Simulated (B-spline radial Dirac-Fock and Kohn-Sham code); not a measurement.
U: scattering cross sections and density moments

System: the U atom in the configuration 1s2 2s2 2p6 3s2 3p6 3d10 4s2 4p6 4d10 4f14 5s2 5p6 5d10 5f5 6s2 6p6 6d1 (an excited configuration).

Calculated with a radial atomic solver, using Dirac-Fock orbitals of the configuration average with a finite nucleus.

| Property | Result |
| --- | --- |
| Sum of ⟨r⟩ | 58.19 bohr |
| Sum of ⟨r²⟩ | 111.0 bohr² |
| Sum of ⟨1/r⟩ | 786.64 per bohr |
| Langevin diamagnetic susceptibility | -87.9 × 10⁻⁶ cm³/mol |
| Lamb shielding (α²/3)Σ⟨1/r⟩ | 13960 ppm |

Coherent scattering is the Thomson cross section weighted by f₀², without anomalous dispersion; incoherent scattering is Klein-Nishina weighted by S. The Lamb formula is the non-relativistic shielding expression. Electron correlation is left out.

| hν (keV) | coherent (b) | incoherent (b) | incoherent per electron (b) |
| --- | --- | --- | --- |
| 1 | 5376 | 1.697 | 0.0184 |
| 2 | 4898 | 4.104 | 0.0446 |
| 5 | 3507 | 10.14 | 0.110 |
| 10 | 2176 | 17.34 | 0.188 |
| 17.4793 | 1248 | 24.47 | 0.266 |
| 20 | 1063 | 26.15 | 0.284 |
| 30 | 626.5 | 30.95 | 0.336 |
| 50 | 303.6 | 35.78 | 0.389 |
